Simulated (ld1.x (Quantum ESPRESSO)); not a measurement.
## PBEsol PAW dataset for Rb, scalar-relativistic all-electron reference.

ld1.x (Quantum ESPRESSO) 7.5 was run on this input:

```
&input
   title='Rb', zed=37., rel=1, dft='PBESOL', iswitch=3,
   config='[Kr] 4d-2 5s1 5p0',
   nld=3, rlderiv=3.35, eminld=-4.0, emaxld=5.0, deld=0.02
 /
 &inputp
   pseudotype=3, lpaw=.true., tm=.true., lloc=-1, rcloc=1.90,
   nlcc=.true., new_core_ps=.true., rcore=2.35,
   which_augfun='GAUSS', rmatch_augfun=1.60,
   file_pseudopw='Rb.UPF', file_wfcaegen='ae.wfc', file_wfcncgen='nc.wfc', file_beta='beta', file_chi='chi', file_wfcusgen='us.wfc'
 /
5
4S  1  0   2.00   0.00  1.90  2.55  0.0
5S  2  0   1.00   0.00  1.90  2.55  0.0
4P  2  1   6.00   0.00  2.55  3.10  0.0
5P  3  1   0.00   0.00  2.55  3.10  0.0
4D  3  2  -2.00  -0.20  2.20  2.50  0.0
 &test
   configts(1)='4s2 4p6 5s1 5p0'
 /
```

Command:

```bash
ld1.x < Rb.in > Rb.out
```

Resulting log (shortened: banner, matrices, multipoles, cross overlaps and the repeated all-electron block are left out):

```
Program LD1 v.7.5

     !!!!!!!!!!!!!!!!!!! WARNING !!!!!!!!!!!!!!!!!!!!!!!
     Message from routine ld1_readin:
     US requires at least two energies per channel 4D
     !!!!!!!!!!!!!!!!!!!!!!!!!!!!!!!!!!!!!!!!!!!!!!!!!!!
     --------------------------- All-electron run ----------------------------

     Rb
     scalar relativistic calculation

     atomic number is 37.00
     dft =PBESOL   lsd =0 sic =0 latt =0  beta=0.20 tr2=1.0E-14
     Exchange-correlation= PBESOL
                           (   1   4  10   8   0   0   0)
     mesh =1219 r(mesh) = 100.89517 a.u. xmin = -7.00 dx = 0.01250
     1 Ry =  13.60569312 eV, c = 137.03599908

     n l     nl                  e(Ry)          e(Ha)          e(eV)
     1 0     1S 1( 2.00)     -1104.1761      -552.0880    -15023.0808
     2 0     2S 1( 2.00)      -147.5052       -73.7526     -2006.9111
     2 1     2P 1( 6.00)      -130.7933       -65.3966     -1779.5330
     3 0     3S 1( 2.00)       -21.8699       -10.9349      -297.5545
     3 1     3P 1( 6.00)       -16.5117        -8.2559      -224.6534
     4 0     4S 1( 2.00)        -2.3450        -1.1725       -31.9055
     4 1     4P 1( 6.00)        -1.1744        -0.5872       -15.9783
     3 2     3D 1(10.00)        -7.6431        -3.8216      -103.9899
     5 0     5S 1( 1.00)        -0.1633        -0.0817        -2.2222
     5 1     5P 1( 0.00)        -0.0542        -0.0271        -0.7372

     final scf error:  4.3E-15 reached in  36 iterations

     Etot =   -5958.688803 Ry,   -2979.344401 Ha,  -81072.091263 eV

     Ekin =    6102.143160 Ry,    3051.071580 Ha,   83023.887221 eV
     Encl =  -14364.473601 Ry,   -7182.236801 Ha, -195438.619689 eV
     Eh   =    2501.207354 Ry,    1250.603677 Ha,   34030.659694 eV
     Exc  =    -197.565715 Ry,     -98.782857 Ha,   -2688.018490 eV

     normalization and overlap integrals

     s(1S/1S) =  1.000000  <r> =   0.0403  <r2> =    0.0022  r(max) =   0.0264
     s(2S/2S) =  1.000000  <r> =   0.1779  <r2> =    0.0373  r(max) =   0.1498
     s(2P/2P) =  1.000000  <r> =   0.1552  <r2> =    0.0294  r(max) =   0.1196
     s(3S/3S) =  1.000000  <r> =   0.5110  <r2> =    0.2999  r(max) =   0.4500
     s(3P/3P) =  1.000000  <r> =   0.5191  <r2> =    0.3150  r(max) =   0.4444
     s(4S/4S) =  1.000000  <r> =   1.4551  <r2> =    2.4163  r(max) =   1.2543
     s(4P/4P) =  1.000000  <r> =   1.7257  <r2> =    3.4616  r(max) =   1.4213
     s(3D/3D) =  1.000000  <r> =   0.5255  <r2> =    0.3385  r(max) =   0.3922
     s(5S/5S) =  1.000000  <r> =   5.2495  <r2> =   31.6614  r(max) =   4.4330
     s(5P/5P) =  1.000000  <r> =   7.5310  <r2> =   65.6566  r(max) =   6.1354

     ------------------------ End of All-electron run ------------------------

     --------------------- Generating PAW atomic setup --------------------

      Generating local potential from pseudized AE potential:
      Matching radius rcloc =   1.9000

      Local pseudo, rcloc= 1.895 Estimated cut-off energy=     6.91 Ry

      Computing core charge for nlcc:

       r > 2.37 : true rho core
      Core charge pseudized with two Bessel functions
      Integrated core pseudo-charge :   0.06
      Wfc-us  4S rcutus= 2.558  Estimated cut-off energy=     8.46 Ry
      Wfc-us  5S rcutus= 2.558  Estimated cut-off energy=    17.32 Ry
      Wfc-us  4P rcutus= 3.124  Estimated cut-off energy=     8.80 Ry
      Wfc-us  5P rcutus= 3.124  Estimated cut-off energy=    16.58 Ry
      Wfc-us  4D rcutus= 2.494  Estimated cut-off energy=    17.17 Ry

     Required augmentation: GAUSS   radius:    1.600000
     Message from routine us2paw:
     GAUSS augmentation functions are ususally harder than BESSEL; use BESSEL instead unless you have discontinuity in local potential

     Estimated PAW energy = -236.086456 Ryd

     ------------------- End of pseudopotential generation -------------------

     Computing logarithmic derivative in   3.34629
     Computing logarithmic derivative in   3.34629
     Computing the partial wave expansion
     R is outside the sphere for l=    0 j= 0.00
     R is outside the sphere for l=    0 j= 0.00
     R is outside the sphere for l=    1 j= 0.00
     R is outside the sphere for l=    1 j= 0.00
     R is outside the sphere for l=    2 j= 0.00

     ---------------------- Testing the pseudopotential ----------------------

     Rb
     scalar relativistic calculation

     atomic number is 37.00   valence charge is  9.00
     dft = SLA  PW   PSX  PSC   lsd =0 sic =0 latt =0  beta=0.20 tr2=1.0E-14
     mesh =1219 r(mesh) = 100.89517 xmin = -7.00 dx = 0.01250

     n l     nl             e AE (Ry)        e PS (Ry)    De AE-PS (Ry)
     1 0     4S   1( 2.00)       -2.34501       -2.34501       -0.00001
     2 1     4P   1( 6.00)       -1.17438       -1.17438       -0.00001
     2 0     5S   1( 1.00)       -0.16333       -0.16332       -0.00000
     3 1     5P   1( 0.00)       -0.05418       -0.05418       -0.00000

     eps = 9.0E-15  iter = 10

     Etot =   -5958.688803 Ry,   -2979.344401 Ha,  -81072.091263 eV
     Etotps =  -236.086455 Ry,    -118.043227 Ha,   -3212.119851 eV

     Ekin =      75.720525 Ry,      37.860263 Ha,    1030.230228 eV
     Encl =    -152.865850 Ry,     -76.432925 Ha,   -2079.845838 eV
     Ehrt =      38.624604 Ry,      19.312302 Ha,     525.514508 eV
     Ecxc =    -197.565734 Ry,     -98.782867 Ha,   -2688.018749 eV
     (Ecc =      -0.017491 Ry,      -0.008745 Ha,      -0.237977 eV)

     ---------------------- End of pseudopotential test ----------------------
```

The ghost test of this file was not conclusive. Its overlap operator is not positive definite in a basis up to 400 Ry (lowest eigenvalue p -0.95), so the file is unfit for use: the generalised eigenproblem breaks down once the basis is large enough, and its test numbers describe a broken file.

Generation and configuration tests took about 0.92 s on one core of a shared server CPU.

Transferability test of the new file with ld1.x, input:

```
&input
   title='Rb', zed=37., rel=1, dft='PBESOL', iswitch=2,
   config='[Kr] 4d-2 5s1 5p0'
 /
 &test
   file_pseudo='Rb.UPF', nconf=6,
   configts(1)='4s2 4p6 5s1 5p0',
   configts(2)='4s2 4p6 5s0 5p0',
   configts(3)='4s2 4p6 5s0.5 5p0',
   configts(4)='4s2 4p6 5s0 5p1',
   configts(5)='4s1 4p6 5s1 5p0',
   configts(6)='4s2 4p5 5s1 5p0'
 /
```

```bash
ld1.x < Rb.test.in > Rb.test.out
```

Pseudopotential blocks of its output, shortened (energy terms left out):

```
     ---------------------- Testing the pseudopotential ----------------------

     n l     nl             e AE (Ry)        e PS (Ry)    De AE-PS (Ry)
     1 0     4S   1( 2.00)       -2.34501       -2.34501       -0.00001
     2 1     4P   1( 6.00)       -1.17438       -1.17438       -0.00001
     2 0     5S   1( 1.00)       -0.16333       -0.16332       -0.00000
     3 1     5P   1( 0.00)       -0.05418       -0.05418       -0.00000

     eps = 8.9E-15  iter = 16

     Etot =   -5958.688803 Ry,   -2979.344401 Ha,  -81072.091264 eV
     Etotps =  -236.086454 Ry,    -118.043227 Ha,   -3212.119845 eV

     ---------------------- End of pseudopotential test ----------------------
```

The test run then stopped with an error in new_paw_hamiltonian: “negative rho”.
